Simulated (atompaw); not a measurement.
**Scattering properties, PAW (atompaw) potential for Ta (Z = 73)**

atompaw 4.2.0.5 input, output lines left out:

```
Ta 73
GGA-PBE scalarrelativistic loggrid 2001 logderivrange -7 5 301
6 6 5 4 0 0
6 0 1
6 1 0
5 2 4
0 0 0
c
c
c
c
v
v
c
c
c
v
v
c
c
v
c
2
2.30 2.20 1.95 1.75
n
n
y
0.85
n
bloechl sinc
3 1 ultrasoft
```

The phase is arctan(r·u′/u) with u = r·R(r), unwrapped; energies in Ry, scanned from -7 to 5 Ry. A pole is an energy at which the radial function vanishes at the test radius. The pseudo phase is shifted by a multiple of π to meet the all-electron one at the reference energy, and phase errors are pseudo minus all-electron; the curves can meet again beyond the range given. Levels narrower than the energy grid can be missing from the lists of poles.

For each channel, where are the poles, and over which energies does the pseudopotential scatter like the atom?

```tsv
channel	radius (bohr)	reference energy (Ry)	poles, all-electron	poles, pseudo	unbroken range about the reference energy with phases within 0.05 rad	phase error 1 Ry above the reference energy (rad)
s	2.31	-0.36	-5.14, 4.39	-5.14, 4.21	the whole range	-0.003
p	2.31	-0.09	-2.48	-2.48	the whole range	-0.000
d	2.31	-0.19	1.07	1.07, 3.42	below 2.6	-0.000
```

Phases in the p channel:

| E (Ry) | all-electron | pseudo |
| --- | --- | --- |
| -7.00 | 1.389 | 1.389 |
| -6.76 | 1.384 | 1.384 |
| -6.52 | 1.379 | 1.379 |
| -6.28 | 1.374 | 1.374 |
| -6.04 | 1.368 | 1.368 |
| -5.80 | 1.362 | 1.362 |
| -5.56 | 1.355 | 1.355 |
| -5.32 | 1.346 | 1.346 |
| -5.08 | 1.337 | 1.337 |
| -4.84 | 1.325 | 1.325 |
| -4.60 | 1.311 | 1.311 |
| -4.36 | 1.294 | 1.294 |
| -4.12 | 1.270 | 1.270 |
| -3.88 | 1.236 | 1.236 |
| -3.64 | 1.180 | 1.180 |
| -3.40 | 1.067 | 1.067 |
| -3.16 | 0.713 | 0.713 |
| -2.92 | -0.773 | -0.773 |
| -2.68 | -1.427 | -1.427 |
| -2.44 | -1.589 | -1.589 |
| -2.20 | -1.663 | -1.663 |
| -1.96 | -1.708 | -1.708 |
| -1.72 | -1.742 | -1.742 |
| -1.48 | -1.770 | -1.770 |
| -1.24 | -1.796 | -1.796 |
| -1.00 | -1.821 | -1.821 |
| -0.76 | -1.847 | -1.847 |
| -0.52 | -1.876 | -1.876 |
| -0.28 | -1.908 | -1.908 |
| -0.04 | -1.946 | -1.946 |
| 0.20 | -1.991 | -1.991 |
| 0.44 | -2.048 | -2.048 |
| 0.68 | -2.121 | -2.121 |
| 0.92 | -2.220 | -2.220 |
| 1.16 | -2.358 | -2.358 |
| 1.40 | -2.556 | -2.557 |
| 1.64 | -2.839 | -2.840 |
| 1.88 | -3.200 | -3.202 |
| 2.12 | -3.566 | -3.569 |
| 2.36 | -3.861 | -3.864 |
| 2.60 | -4.069 | -4.072 |
| 2.84 | -4.213 | -4.215 |
| 3.08 | -4.315 | -4.317 |
| 3.32 | -4.391 | -4.393 |
| 3.56 | -4.448 | -4.450 |
| 3.80 | -4.493 | -4.495 |
| 4.04 | -4.529 | -4.531 |
| 4.28 | -4.559 | -4.561 |
| 4.52 | -4.585 | -4.587 |
| 4.76 | -4.607 | -4.609 |
| 5.00 | -4.626 | -4.628 |

Timing: the atompaw run behind this took 26 s on one thread (processor not recorded).
